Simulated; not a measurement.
Computed with an electronic-structure code on PBE0-D4/def2-TZVP structures; ΔE is electronic, products minus reactants. CCSD(T)/CBS adds triple-zeta CCSD(T) − MP2 to the extrapolated MP2 energy (def2 sets, frozen cores). This one scheme is used for every species. Functionals use def2-TZVPP. B3LYP here is the variant with VWN-RPA as its local correlation; programs differ in this. Each species was taken in one conformer, which may not be the lowest.

`CC(F)C(F)(F)CF` → `CC(F)(F)CF` + `[CH]F`  (formal loss of a carbene)

| level | ΔE (kJ/mol) |
| --- | --- |
| B3LYP-D4 | 370.7 |
| HF/CBS(def2) | 326.2 |

(1) What does CCSD(T)/CBS give? (An estimate is asked.)

Largest T1 diagnostic among the species: 0.018.

Results:

(1) Computed: +374.3 kJ/mol. The listed levels differ from it by -3.6, -48.1 kJ/mol.

From r2SCAN to r2SCAN0 (25 % exact exchange), in def2-TZVPP and without D4, ΔE moves by +4.6 kJ/mol. In def2-TZVPP, CCSD(T) changes the Hartree–Fock value by +42.1 kJ/mol (the triples alone add +3.1 kJ/mol) and MP2 changes it by +67.8 kJ/mol.

CCSD(T)/CBS has its own doubt, a few kJ/mol and more with outer-core shells, so smaller differences from it don't rank the levels.

Wall-clock times of runs on species here: PBE0-D4/def2-TZVP vibrational analysis (2 runs), 5.5 s to 2 min each. They ran on 2 to 4 threads of Arm Neoverse V2 (where recorded). Some shared hosts; development build.
